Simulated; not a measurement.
`C[SiH3]` + `NC(Cl)=[Se]` → `[SiH3]NC(Cl)=[Se]` + CH₄  (ligand exchange at the Si–C bond)

Calculated with an electronic-structure code (gas phase, PBE0-D4/def2-TZVP geometries, no zero-point term in ΔE). CBS: MP2 limit from def2 TZ/QZ plus the TZ coupled-cluster correction, frozen cores. This one scheme is used for every species. For Se outer-core shells are correlated without core-valence functions, which leaves a few kJ/mol of doubt a bond. Scalar relativity is left out up to krypton. One conformer a species, not always the lowest.

`C[SiH3]`:

Cartesian coordinates in Å:
```
C 0.623 -0.766 0.011
Si -0.557 0.686 -0.009
H 0.102 -1.685 0.291
H 1.429 -0.600 0.728
H 1.070 -0.916 -0.975
H -1.657 0.456 -0.986
H 0.153 1.935 -0.394
H -1.163 0.890 1.334
```

`NC(Cl)=[Se]`:

Cartesian coordinates in Å:
```
N -0.365 -0.600 0.330
C 0.272 0.404 -0.268
Cl 0.130 1.874 0.647
Se 1.165 0.298 -1.801
H -0.852 -0.471 1.201
H -0.350 -1.505 -0.110
```

`[SiH3]NC(Cl)=[Se]`:

Z-matrix (Å, degrees):
```
Si
N 1 1.768
H 1 1.479 2 110.8
H 1 1.479 2 110.8 3 -123.7
H 1 1.482 2 102.6 3 118.1
C 2 1.339 1 128.3 3 61.8
H 2 1.012 1 119.5 3 -118.2
Se 6 1.776 2 126.5 1 180.0
Cl 6 1.743 2 111.2 1 0.0
```

CH₄:

```xyz
5

C     0.000    0.000    0.000
H     0.733    0.804    0.061
H    -1.004    0.420    0.042
H     0.142   -0.685    0.835
H     0.129   -0.539   -0.938
```

| species | CCSD(T)/CBS(def2) energy (Eh) |
| --- | --- |
| `C[SiH3]` | -330.73916 |
| `NC(Cl)=[Se]` | -2954.42713 |
| `[SiH3]NC(Cl)=[Se]` | -3244.72566 |
| CH₄ | -40.46206 |

**Question.** Work out ΔE.

**Answer.** ΔE = (-3244.72566) + (-40.46206) − (-330.73916) − (-2954.42713) = -0.02143 Eh = -13.4 kcal/mol.

Largest T1 diagnostic among the species: 0.016.

Leaving LDA and LC-ωPBE aside and taking each functional with its dispersion term where it has one, the values, not all of them listed here, spread over 2.2 kcal/mol, from BHLYP-D4 to PBE-D4. The D4 term adds −1.9 kcal/mol with B3LYP and −1.1 kcal/mol with PBE0; it sums over pairs of atoms, weighted by their polarisabilities, and B3LYP, whose exchange is more repulsive, gets the larger term.

B3LYP here is the variant with VWN-RPA as its local correlation; programs differ in this.

Wall-clock times of runs on species here (5 to 9 atoms): PBE0-D4/def2-TZVP relaxation (4 runs), 0.85 to 51 s each; PBE0-D4/def2-TZVP vibrational analysis (4 runs), 1.7 s to 2.8 min each. They ran on 2 to 4 threads of various AMD EPYC and Arm Neoverse processors (where recorded). Some hosts were shared, so the times are rough. The program was a development build.
